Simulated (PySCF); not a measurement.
B3LYP has the VWN-RPA correlation part, as in Gaussian. 

Method: B3LYP-D3(BJ)/def2-TZVP (PySCF).

```python
import json, numpy as np
from pyscf import gto, dft
from fastk import lowrank_exchange
atoms = """
O     -0.787111    -0.142878     0.429578
S      0.653135     0.667610     0.167739
H     -1.282285    -0.134681    -0.399211
H      1.415489    -0.387631    -0.194746
"""
def scf(charge, spin, dm0=None):
    mol = gto.M(atom=atoms, basis='def2-tzvp', ecp={}, charge=charge, spin=spin, verbose=4, max_memory=3780)
    mf = dft.KS(mol, xc='b3lyp').density_fit(auxbasis="def2-universal-jkfit")
    mf.disp = 'd3bj'
    mf.grids.level = 3
    mf.conv_tol = 1e-8
    mf.max_cycle = 60
    mf.kernel(dm0)
    if not mf.converged:
        mf = mf.newton().run(mf.mo_coeff, mf.mo_occ).undo_soscf()
    return mf
mf = scf(0, 0)
lowrank_exchange(mf)  # same exchange matrices as the stock routine, built faster for response steps
e, occ = np.ravel(mf.mo_energy), np.ravel(mf.mo_occ)
ev = 27.211386245988
occupied, empty = np.sort(e[occ > 0]) * ev, np.sort(e[occ == 0]) * ev
print("highest occupied levels (eV):", np.round(occupied[-6:], 3))
print("lowest empty levels (eV):", np.round(empty[:6], 3))
res = dict(converged=bool(mf.converged), energy=mf.e_tot, dispersion=float(mf.get_dispersion()) if mf.do_disp() else 0.0, nlc=bool(mf.do_nlc()), nao=mf.mol.nao, cycles=mf.cycles,
           occupied=occupied[-8:].tolist(), empty=empty[:8].tolist(), dipole=mf.dip_moment().tolist(), s2=float(mf.spin_square()[0]),
           mulliken=mf.mulliken_pop(verbose=3)[1].tolist(), meta_lowdin=mf.mulliken_meta(verbose=3)[1].tolist())
mf.grids = dft.gen_grid.Grids(mf.mol).set(level=1).build()  # coarser grid for the response steps
for singlet, n in ((True, 6), (False, 3)):
    td = mf.TDA(); td.singlet = singlet; td.nstates = n; td.conv_tol = 1e-4; td.kernel(); td.analyze(verbose=3)
    res["singlets" if singlet else "triplets"] = dict(e=(td.e * ev).tolist(), converged=np.ravel(td.converged).tolist(), f=td.oscillator_strength().tolist() if singlet else None)
dm = mf.make_rdm1()
res["vertical"] = []
for charge, spin in [(1, 1)]:
    ion = scf(charge, spin, np.array([dm / 2, dm / 2]) if dm.ndim == 2 else dm.sum(0))
    res["vertical"].append(dict(charge=charge, spin=spin, energy=ion.e_tot, converged=bool(ion.converged), s2=float(ion.spin_square()[0]), homo=float(np.ravel(ion.mo_energy)[np.ravel(ion.mo_occ) > 0].max() * ev)))
json.dump(res, open("result.json", "w"))
```

Output (fastk is a local helper that only speeds up exchange builds; the second block of atomic charges is the meta-Löwdin one):

```
nuclear repulsion = 57.0655944457901
number of shells = 32
number of NR pGTOs = 125
number of NR cGTOs = 80
basis = def2-tzvp
ecp = {}

******** <class 'pyscf.df.df_jk.DFRKS'> ********
method = DFRKS
initial guess = minao
damping factor = 0
level_shift factor = 0
DIIS = <class 'pyscf.scf.diis.CDIIS'>
diis_start_cycle = 1
diis_space = 8
diis_damp = 0
SCF conv_tol = 1e-08
SCF conv_tol_grad = None
SCF max_cycles = 60
direct_scf = False
XC library pyscf.dft.libxc version 7.1.2
    S. Lehtola, C. Steigemann, M. J. T. Oliveira, and M. A. L. Marques,  SoftwareX 7, 1–5 (2018)
XC functionals = b3lyp
    P. J. Stephens, F. J. Devlin, C. F. Chabalowski, and M. J. Frisch,  J. Phys. Chem. 98, 11623 (1994)
radial grids:
    Treutler-Ahlrichs [JCP 102, 346 (1995); DOI:10.1063/1.469408] (M4) radial grids

becke partition: Becke, JCP 88, 2547 (1988); DOI:10.1063/1.454033
grids dens level: 3
symmetrized grids: False
small_rho_cutoff = 0
Initial guess from minao.
tot grids = 52584
******** <class 'pyscf.df.df.DF'> ********
auxbasis = def2-universal-jkfit
Calc dispersion correction with DFTD3.
Parameters: xc=b3lyp, version=d3bj, atm=False
init E= -474.753730619509
  HOMO = -0.270434704193633  LUMO = -0.101296734517227  gap/eV = 4.60248
cycle= 1 E= -474.587843265517  delta_E= 0.166  |g|= 0.618  |ddm|= 1.52
  HOMO = -0.191046075592239  LUMO = -0.00827012224386355  gap/eV = 4.97359
cycle= 2 E= -474.41323800422  delta_E= 0.175  |g|= 1.13  |ddm|= 0.942
  HOMO = -0.243149444084693  LUMO = -0.0377614235959101  gap/eV = 5.58889
cycle= 3 E= -474.653832383071  delta_E= -0.241  |g|= 0.0886  |ddm|= 0.654
  HOMO = -0.255452942683299  LUMO = -0.0417267981976082  gap/eV = 5.81578
cycle= 4 E= -474.65565473972  delta_E= -0.00182  |g|= 0.0253  |ddm|= 0.0911
  HOMO = -0.251625375153552  LUMO = -0.038661036602619  gap/eV = 5.79505
cycle= 5 E= -474.655800892012  delta_E= -0.000146  |g|= 0.00472  |ddm|= 0.0257
  HOMO = -0.252157026811858  LUMO = -0.0390556755985187  gap/eV = 5.79878
cycle= 6 E= -474.655804623086  delta_E= -3.73e-06  |g|= 0.00115  |ddm|= 0.00422
  HOMO = -0.252026877566479  LUMO = -0.0389928654587877  gap/eV = 5.79695
cycle= 7 E= -474.65580495766  delta_E= -3.35e-07  |g|= 0.000196  |ddm|= 0.00111
  HOMO = -0.252038046242177  LUMO = -0.0390039438494796  gap/eV = 5.79695
cycle= 8 E= -474.65580496808  delta_E= -1.04e-08  |g|= 4.06e-05  |ddm|= 0.000198
  HOMO = -0.252040679990287  LUMO = -0.0390046671350888  gap/eV = 5.79701
cycle= 9 E= -474.655804968507  delta_E= -4.27e-10  |g|= 1.1e-05  |ddm|= 3.8e-05
  HOMO = -0.252041478910428  LUMO = -0.0390049743025855  gap/eV = 5.79702
Extra cycle  E= -474.655804968493  delta_E= 1.46e-11  |g|= 1.57e-05  |ddm|= 1.97e-05
converged SCF energy = -474.655804968493
highest occupied levels (eV): [-19.609 -14.312 -12.073 -10.966  -8.595  -6.858]
lowest empty levels (eV): [-1.061  0.619  1.33   5.514  7.228  7.408]
Calc dispersion correction with DFTD3.
Parameters: xc=b3lyp, version=d3bj, atm=False
Dipole moment(X, Y, Z, Debye): -0.01033, -0.45190, -1.69011
 ** Mulliken atomic charges  **
charge of    0O =     -0.44456
charge of    1S =     -0.00713
charge of    2H =      0.32339
charge of    3H =      0.12830
 ** Mulliken atomic charges  **
charge of    0O =     -0.61726
charge of    1S =      0.19287
charge of    2H =      0.34963
charge of    3H =      0.07476
tot grids = 16440

******** <class 'pyscf.tdscf.rks.TDA'> for <class 'pyscf.df.df_jk.DFRKS'> ********
nstates = 6 singlet
deg_eia_thresh = 1.000e-03
wfnsym = None
conv_tol = 0.0001
eigh lindep = 1e-12
eigh level_shift = 0
eigh max_cycle = 100

Excitation energies (eV)
[4.42087343 6.13094902 6.33842186 6.99153042 8.19011738 8.55009814]

** Singlet excitation energies and oscillator strengths **
Excited State   1:      4.42087 eV    280.45 nm  f=0.0015
Excited State   2:      6.13095 eV    202.23 nm  f=0.0124
Excited State   3:      6.33842 eV    195.61 nm  f=0.0058
Excited State   4:      6.99153 eV    177.33 nm  f=0.0093
Excited State   5:      8.19012 eV    151.38 nm  f=0.0591
Excited State   6:      8.55010 eV    145.01 nm  f=0.0272

******** <class 'pyscf.tdscf.rks.TDA'> for <class 'pyscf.df.df_jk.DFRKS'> ********
nstates = 3 triplet
deg_eia_thresh = 1.000e-03
wfnsym = None
conv_tol = 0.0001
eigh lindep = 1e-12
eigh level_shift = 0
eigh max_cycle = 100

Excitation energies (eV)
[3.53798468 5.25623037 5.54181908]

** Triplet excitation energies and oscillator strengths **
Excited State   1:      3.53798 eV    350.44 nm  f=0.0000
Excited State   2:      5.25623 eV    235.88 nm  f=0.0000
Excited State   3:      5.54182 eV    223.72 nm  f=0.0000

nuclear repulsion = 57.0655944457901
number of shells = 32
number of NR pGTOs = 125
number of NR cGTOs = 80
basis = def2-tzvp
ecp = {}

******** <class 'pyscf.df.df_jk.DFUKS'> ********
method = DFUKS
initial guess = minao
damping factor = 0
level_shift factor = 0
DIIS = <class 'pyscf.scf.diis.CDIIS'>
diis_start_cycle = 1
diis_space = 8
diis_damp = 0
SCF conv_tol = 1e-08
SCF conv_tol_grad = None
SCF max_cycles = 60
direct_scf = False
number electrons alpha = 13  beta = 12
XC library pyscf.dft.libxc version 7.1.2
    S. Lehtola, C. Steigemann, M. J. T. Oliveira, and M. A. L. Marques,  SoftwareX 7, 1–5 (2018)
XC functionals = b3lyp
    P. J. Stephens, F. J. Devlin, C. F. Chabalowski, and M. J. Frisch,  J. Phys. Chem. 98, 11623 (1994)
radial grids:
    Treutler-Ahlrichs [JCP 102, 346 (1995); DOI:10.1063/1.469408] (M4) radial grids

becke partition: Becke, JCP 88, 2547 (1988); DOI:10.1063/1.454033
grids dens level: 3
symmetrized grids: False
small_rho_cutoff = 0
tot grids = 52584
******** <class 'pyscf.df.df.DF'> ********
auxbasis = def2-universal-jkfit
Calc dispersion correction with DFTD3.
Parameters: xc=b3lyp, version=d3bj, atm=False
init E= -474.655804968493
  alpha nocc = 13  HOMO = -0.252040674004462  LUMO = -0.0390050874904588
  beta  nocc = 12  HOMO = -0.315860844554834  LUMO = -0.252040674004462

WARN: HOMO -0.252040674004462 >= LUMO -0.252040674004462

cycle= 1 E= -474.25092898971  delta_E= 0.405  |g|= 0.244  |ddm|= 0.615
  alpha nocc = 13  HOMO = -0.648293341867052  LUMO = -0.388354103375512
  beta  nocc = 12  HOMO = -0.643392500423005  LUMO = -0.55830107430635
  HOMO = -0.643392500423  LUMO = -0.558301074306  gap/eV = 2.31546
cycle= 2 E= -474.264071015474  delta_E= -0.0131  |g|= 0.247  |ddm|= 0.553
  alpha nocc = 13  HOMO = -0.622217614537447  LUMO = -0.335864264331967
  beta  nocc = 12  HOMO = -0.626539850397968  LUMO = -0.490655406113845
  HOMO = -0.622217614537  LUMO = -0.490655406114  gap/eV = 3.57999
cycle= 3 E= -474.288331531007  delta_E= -0.0243  |g|= 0.102  |ddm|= 0.232
  alpha nocc = 13  HOMO = -0.611340523464219  LUMO = -0.325730066059023
  beta  nocc = 12  HOMO = -0.605229075129174  LUMO = -0.482237540582965
  HOMO = -0.605229075129  LUMO = -0.482237540583  gap/eV = 3.34677
cycle= 4 E= -474.291671135936  delta_E= -0.00334  |g|= 0.0281  |ddm|= 0.0572
  alpha nocc = 13  HOMO = -0.611635432716189  LUMO = -0.323062151518741
  beta  nocc = 12  HOMO = -0.605723249684438  LUMO = -0.475701718577675
  HOMO = -0.605723249684  LUMO = -0.475701718578  gap/eV = 3.53807
cycle= 5 E= -474.291997045157  delta_E= -0.000326  |g|= 0.00554  |ddm|= 0.0197
  alpha nocc = 13  HOMO = -0.611031306322759  LUMO = -0.323060694677501
  beta  nocc = 12  HOMO = -0.605136746552894  LUMO = -0.475277393474556
  HOMO = -0.605136746553  LUMO = -0.475277393475  gap/eV = 3.53365
cycle= 6 E= -474.29201434731  delta_E= -1.73e-05  |g|= 0.00162  |ddm|= 0.00531
  alpha nocc = 13  HOMO = -0.611145340520677  LUMO = -0.323234278251412
  beta  nocc = 12  HOMO = -0.605311148090152  LUMO = -0.475260388881097
  HOMO = -0.60531114809  LUMO = -0.475260388881  gap/eV = 3.53886
cycle= 7 E= -474.292016373158  delta_E= -2.03e-06  |g|= 0.000328  |ddm|= 0.00188
  alpha nocc = 13  HOMO = -0.611133074305284  LUMO = -0.323264025534606
  beta  nocc = 12  HOMO = -0.605315105345802  LUMO = -0.475240096153712
  HOMO = -0.605315105346  LUMO = -0.475240096154  gap/eV = 3.53952
cycle= 8 E= -474.292016533258  delta_E= -1.6e-07  |g|= 0.000109  |ddm|= 0.000644
  alpha nocc = 13  HOMO = -0.611119857673179  LUMO = -0.323263498194976
  beta  nocc = 12  HOMO = -0.605305793906787  LUMO = -0.475238745160439
  HOMO = -0.605305793907  LUMO = -0.47523874516  gap/eV = 3.53930
cycle= 9 E= -474.292016549563  delta_E= -1.63e-08  |g|= 3.94e-05  |ddm|= 0.000211
  alpha nocc = 13  HOMO = -0.611114455324135  LUMO = -0.32326255270462
  beta  nocc = 12  HOMO = -0.605301000199496  LUMO = -0.475237996470533
  HOMO = -0.605301000199  LUMO = -0.475237996471  gap/eV = 3.53919
cycle= 10 E= -474.292016551566  delta_E= -2e-09  |g|= 1.1e-05  |ddm|= 7.62e-05
  alpha nocc = 13  HOMO = -0.611115828074207  LUMO = -0.323263427681326
  beta  nocc = 12  HOMO = -0.605302215321245  LUMO = -0.475238143985813
  HOMO = -0.605302215321  LUMO = -0.475238143986  gap/eV = 3.53922
Extra cycle  E= -474.292016551731  delta_E= -1.66e-10  |g|= 9.62e-06  |ddm|= 2.24e-05
converged SCF energy = -474.292016551731  <S^2> = 0.75464046  2S+1 = 2.0046351
```

Cost: roughly 15 core-seconds.
